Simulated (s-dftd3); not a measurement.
C3H11AlO, triplet, geometry from GFN2-xTB (such geometries of metal compounds can be far from the true shape) (a higher spin typed on purpose: for a closed-shell molecule this is an excited state); D3(zero) for pbe (s-dftd3).

Here is a job for s-dftd3.
```
$ s-dftd3 mol.xyz --zero pbe --json dftd3.json --noedisp --grad

# file mol.xyz
16

Al     0.05814872    -0.68859355    -0.14483192
C      1.27096724     0.87804515    -1.06486518
H      2.33077306     0.74748280    -0.89608547
H      0.94765779     1.85868433    -0.73040790
H      1.03254394     0.73804567    -2.11170529
C      1.49979497    -0.21781381     1.47134474
H      1.71703495     0.80833994     1.76291565
H      2.42058536    -0.72152990     1.19138237
H      1.04116652    -0.75212693     2.30360716
C     -1.49003158    -0.30049849    -1.49662563
H     -1.75923201     0.74068993    -1.72039361
H     -2.41121023    -0.80993780    -1.18749397
H     -1.20168616    -0.75521844    -2.44918483
O     -1.19980081     0.40647946     1.19325913
H     -1.97186072     0.75902959     0.74104843
H     -0.98768307     0.92802433     1.97393601
```

Predict the main parts of the log of this s-dftd3 run.


```
-----------------------------------
 s i m p l e   D F T - D 3  v1.4.0
-----------------------------------

Zero (Chai-Head-Gordon) damping: pbe-D3(0)
--------------------
  s6         1.0000
  s8         0.7220
  s9         0.0000
 rs6         1.2170
 rs8         1.0000
 alp        14.0000
--------------------

Dispersion energy:      -5.5442154162984E-03 Eh

Gradient norm:           6.2530657611851E-04 Eh/a0
--------------------------------------------------
     #    Z           dE/dx      dE/dy      dE/dz
--------------------------------------------------
     1   13 Al    3.431E-05  4.722E-04  5.286E-05
     2    6 C     9.275E-05 -8.586E-07 -7.161E-05
     3    1 H    -5.541E-05 -2.946E-05  6.588E-06
     4    1 H     1.216E-04  1.692E-05 -1.224E-04
     5    1 H     4.339E-05  7.189E-06 -4.230E-06
     6    6 C    -8.809E-06  2.142E-05 -2.034E-05
     7    1 H     4.579E-05 -1.083E-04  1.562E-05
     8    1 H    -2.109E-05 -4.391E-05  4.401E-05
     9    1 H     8.396E-05 -5.391E-05  1.133E-05
    10    6 C    -3.960E-05  4.635E-05  7.775E-05
    11    1 H    -4.040E-05 -1.103E-04 -2.732E-05
    12    1 H     2.250E-05 -2.796E-05 -5.607E-05
    13    1 H    -4.801E-05 -4.440E-05  2.748E-06
    14    8 O    -1.300E-04 -3.922E-05  1.193E-04
    15    1 H    -6.261E-05 -6.842E-05 -7.464E-05
    16    1 H    -3.831E-05 -3.740E-05  4.641E-05
--------------------------------------------------

Virial:
--------------------------------------------------
      component           x          y          z
--------------------------------------------------
          x       1.329E-03  2.447E-04 -1.059E-04
          y       2.447E-04 -8.942E-04 -5.926E-04
          z      -1.059E-04 -5.926E-04  7.679E-04
--------------------------------------------------

[Info] JSON dump of results written to 'dftd3.json'
```
